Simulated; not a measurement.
Sb45+, configuration [He] 2s2 2p2.

Method: scalar-relativistic Kohn-Sham, PBEsol, spin-unpolarised, spherical densities, point nucleus; computed with a radial shooting solver on a logarithmic mesh with Libxc functionals.

Energy parts (eV):
part                       energy
total                 -105241.454
kinetic                112146.031
electron-nucleus      -222020.628
Hartree                  6118.303
exchange-correlation    -1485.161

Orbitals (lengths in bohr, moments of r in powers of bohr; <r^-3> diverges for s and p1/2):
orbital  occ.  eigenvalue (eV)      <r>  <r^-3>
1s          2        -34219.34  0.02834       -
2s          2        -7966.032   0.1171       -
2p          2        -7597.006   0.1011    5645

The highest occupied level is 2p at -7597.0 eV. Summed over all electrons, <r^2> = 0.05906 bohr^2, which gives a Langevin (diamagnetic) susceptibility term of -0.0468 x 10^-6 cm^3/mol.

Time and hardware: the run behind this took 0.04 s on one thread (processor not recorded).
